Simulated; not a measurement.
Q: The table gives one normalised radial function P(r) = r R(r) (large component) of At27+ in [Kr] 4d10 4f12 (r in bohr). Calculated with a radial shooting solver on a logarithmic mesh with Libxc functionals: Dirac Kohn-Sham, LB94 model potential, spin-unpolarised, spherical densities, finite nucleus; open shells fill j = l - 1/2 first; Fermi nuclear charge, rms radius 5.5391 fm.

| r | P |
|---|---|
| 0.0008561 | 0.0000 |
| 0.001097 | 0.0000 |
| 0.001395 | 0.0000 |
| 0.001787 | 0.0000 |
| 0.002272 | 0.0000 |
| 0.002911 | 0.0000 |
| 0.003731 | 0.0000 |
| 0.004743 | 0.0000 |
| 0.006078 | 0.0000 |
| 0.007726 | 0.0001 |
| 0.009901 | 0.0002 |
| 0.01269 | 0.0005 |
| 0.01613 | 0.0013 |
| 0.02067 | 0.0031 |
| 0.02628 | 0.0071 |
| 0.03367 | 0.0165 |
| 0.04315 | 0.0368 |
| 0.05485 | 0.0768 |
| 0.07029 | 0.1558 |
| 0.08936 | 0.2905 |
| 0.1145 | 0.5128 |
| 0.1467 | 0.8263 |
| 0.1865 | 1.1822 |
| 0.239 | 1.5096 |
| 0.3039 | 1.6680 |
| 0.3894 | 1.5806 |
| 0.499 | 1.2462 |
| 0.6344 | 0.7974 |
| 0.8129 | 0.3749 |
| 1.033 | 0.1240 |
| 1.324 | 0.0238 |

Which n and l does it have? It may be an empty orbital.

A: n = 4, l = 3: the number of nodes gives n - l - 1 = 0, the rise at small r points to l (this Dirac orbital starts outside the nucleus as r^gamma with gamma = sqrt((l + 1)^2 - (Z/c)^2) = 3.95; the j = 7/2 orbital of l + 1 starts with the same power, but with a smaller coefficient, and then steepens), and the extent must fit the shell. The curve is that of 4f7/2; the two j differ most near the nucleus, where j = l - 1/2 has the larger amplitude, and in heavy atoms j = l - 1/2 is also the more compact. 4f7/2: eigenvalue -944.72 eV, 0 radial nodes, <r> = 0.389 bohr, 90 % of the charge inside 0.599 bohr.

The run behind this took 0.21 s on one thread (processor not recorded).
